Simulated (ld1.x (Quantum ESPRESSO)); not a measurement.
Pseudopotential generation for bromine (Br): PAW, PBE, scalar-relativistic.

Input for ld1.x (Quantum ESPRESSO) 7.5:

```
&input
   title='Br', zed=35., rel=1, dft='PBE', iswitch=3,
   config='[Ar] 3d10 4s2 4p4 4d-2',
   nld=3, rlderiv=1.95, eminld=-4.0, emaxld=5.0, deld=0.02
 /
 &inputp
   pseudotype=3, lpaw=.true., tm=.true., lloc=-1, rcloc=1.30,
   nlcc=.true., new_core_ps=.true.,
   which_augfun='BESSEL', rmatch_augfun=1.15,
   file_pseudopw='Br.UPF', file_wfcaegen='ae.wfc', file_wfcncgen='nc.wfc', file_beta='beta', file_chi='chi', file_wfcusgen='us.wfc'
 /
5
4S  1  0   2.00   0.00  1.05  1.35  0.0
4S  1  0   0.00  -1.90  1.05  1.35  0.0
4P  2  1   4.00   0.00  1.30  1.70  0.0
4P  2  1   0.00   0.10  1.30  1.70  0.0
4D  3  2  -2.00   0.40  1.30  1.80  0.0
 &test
   configts(1)='4s2 4p4'
 /
```

Command:

```bash
ld1.x < Br.in > Br.out
```

The program printed (shortened: banner, matrices, multipoles, cross overlaps and the repeated all-electron block are left out):

```
[... start of the log left out ...]
     s(2P/2P) =  1.000000  <r> =   0.1654  <r2> =    0.0335  r(max) =   0.1280
     s(3S/3S) =  1.000000  <r> =   0.5514  <r2> =    0.3497  r(max) =   0.4817
     s(3P/3P) =  1.000000  <r> =   0.5640  <r2> =    0.3727  r(max) =   0.4817
     s(3D/3D) =  1.000000  <r> =   0.5899  <r2> =    0.4315  r(max) =   0.4305
     s(4S/4S) =  1.000000  <r> =   1.6337  <r2> =    3.0460  r(max) =   1.4115
     s(4P/4P) =  1.000000  <r> =   1.9618  <r2> =    4.4581  r(max) =   1.6196

     ------------------------ End of All-electron run ------------------------

     --------------------- Generating PAW atomic setup --------------------

      Generating local potential from pseudized AE potential:
      Matching radius rcloc =   1.3000

      Local pseudo, rcloc= 1.310 Estimated cut-off energy=    13.93 Ry

      Computing core charge for nlcc:

       r > 1.07 : true rho core
      Core charge pseudized with two Bessel functions
      Integrated core pseudo-charge :  11.66
      Wfc-us  4S rcutus= 1.343  Estimated cut-off energy=    24.15 Ry
      Wfc-us  4S rcutus= 1.343  Estimated cut-off energy=    24.58 Ry
      Wfc-us  4P rcutus= 1.681  Estimated cut-off energy=    26.66 Ry
      Wfc-us  4P rcutus= 1.681  Estimated cut-off energy=    29.36 Ry
      Wfc-us  4D rcutus= 1.812  Estimated cut-off energy=    33.15 Ry

     Required augmentation: BESSEL   radius:    1.150000
     Suggested rho cutoff for augmentation:  74.34 Ry

 %%%%%%%%%%%%%%%%%%%%%%%%%%%%%%%%%%%%%%%%%%%%%%%%%%%%%%%%%%%%%%%%%%%%%%%%%%%%%%
     Error in routine new_paw_hamiltonian (1):
     negative rho
 %%%%%%%%%%%%%%%%%%%%%%%%%%%%%%%%%%%%%%%%%%%%%%%%%%%%%%%%%%%%%%%%%%%%%%%%%%%%%%

     stopping ...
```

The run stopped because the spherical valence density built from the smooth waves and the augmentation charge turned negative at some radius.

The run took about 0.17 s on one core of a shared server CPU.
